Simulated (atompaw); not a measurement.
**How hard is this aluminium PAW (atompaw) potential?**

```
Element                 : aluminium
Generator               : atompaw 4.2.0.5
Type                    : PAW
Functional              : PBE
Relativity              : scalar-relativistic
Frozen core             : [Ne]
Valence charge          : 3
Reference configuration : 3s1.75 3p1.25
Partial waves           : 3s (bound); 3s channel at 1.4 Ry; 3p (bound); 3p channel at 1.3 Ry; 3d channel at 0.2 Ry; 3d channel at 2.4 Ry
Local potential         : troulliermartins scheme with l = 3 at 0 Ry, radius 2.10 bohr
Core correction         : smooth core density matched at 1.55 bohr
Augmentation charge     : gaussian compensation charge, radius 2.75 bohr; PAW radius 2.80 bohr; waves and projectors: bloechl
```

The pseudo-atom Hamiltonian at the reference potential is diagonalised in spherical Bessel functions j_l(qr) that vanish at 20 bohr, with q² up to the cutoff. All-electron valence levels (Ry): 3s -0.5859, 3p -0.2116.

Q: How do the lowest levels (Ry) of each channel move with the cutoff, and are there ghosts?

A:

```csv
cutoff (Ry),s #1,p #1,d #1,f #1,f #2,Σ f·Δε (mRy)
8,-0.5834,-0.2078,0.0437,0.1018,0.2230,9.2
10,-0.5848,-0.2094,0.0437,0.1018,0.2230,4.8
12,-0.5853,-0.2105,0.0436,0.1018,0.2230,2.4
18,-0.5855,-0.2115,0.0436,0.1018,0.2230,0.9
21,-0.5856,-0.2116,0.0436,0.1018,0.2230,0.6
25,-0.5857,-0.2116,0.0436,0.1018,0.2230,0.4
400,-0.5859,-0.2116,0.0436,0.1018,0.2230,0.0
```

Result: no extra level below or beside the all-electron valence levels (s, p, d, f tested); 10 mRy is reached at 8 Ry and 1 mRy at 18 Ry.

Time and hardware: the atompaw run behind this needed 1.7 s (wall time) on one thread (processor not recorded).
